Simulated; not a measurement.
`NB(O)CF` → `[CH]F` + `NBO`  (formal loss of a carbene)

Computed with an electronic-structure code on PBE0-D4/def2-TZVP structures; ΔE is electronic, products minus reactants. CBS: MP2 limit from def2 TZ/QZ plus the TZ coupled-cluster correction, frozen cores. This one scheme is used for every species. Each species was taken in one conformer, which may not be the lowest.

`NB(O)CF`:

```xyz
10

N     0.182   -1.072   -0.852
B    -0.250    0.123   -0.266
O    -1.172    0.978   -0.813
C     0.346    0.554    1.136
F     1.273   -0.379    1.607
H    -0.129   -1.437   -1.734
H     0.864   -1.643   -0.383
H    -1.522    0.701   -1.662
H    -0.442    0.652    1.892
H     0.851    1.524    1.073
```

`[CH]F`:

Z-matrix (Å, degrees):
```
C
F 1 1.301
H 1 1.126 2 102.3
```

`NBO`:

Cartesian coordinates in Å:
```
N 1.026 -0.234 -0.186
B -0.359 -0.146 -0.024
O -0.892 1.012 0.480
H 1.648 0.519 0.052
H 1.479 -1.051 -0.549
H -1.057 -1.077 -0.326
H -1.845 0.976 0.554
```

```tsv
species	CCSD(T)/CBS(def2) energy (Eh)
`NB(O)CF`	-295.62445
`[CH]F`	-138.29972
`NBO`	-157.17416
```

**Question.** Work out ΔE.

**Answer.** ΔE = (-138.29972) + (-157.17416) − (-295.62445) = 0.15057 Eh = +395.3 kJ/mol.

Largest T1 diagnostic among the species: 0.018.

From PBE to PBE0 (25 % exact exchange), in def2-TZVPP and without D4, ΔE moves by +10.3 kJ/mol. The D4 term adds +10.1 kJ/mol with B3LYP and +5.4 kJ/mol with PBE0; it sums over pairs of atoms, weighted by their polarisabilities, and B3LYP, whose exchange is more repulsive, gets the larger term.

B3LYP here is the variant with VWN-RPA as its local correlation; programs differ in this.

Wall-clock times of runs on species here (3 to 10 atoms): PBE0-D4/def2-TZVPP single point (3 runs), 0.71 to 2.5 s each on 2 to 4 threads; PBE0-D4/def2-TZVP relaxation (3 runs), 6 to 24 s each on 2 to 4 threads; CCSD(T)/def2-TZVPP single point (3 runs), 1.8 s to 1.9 min each on 2 to 4 threads; PBE0-D4/def2-TZVP vibrational analysis (2 runs), 5.5 to 62 s each on 2 threads. The processor was AMD EPYC 7R43 (where recorded). Some hosts were shared, so the times are rough. The program was a development build.
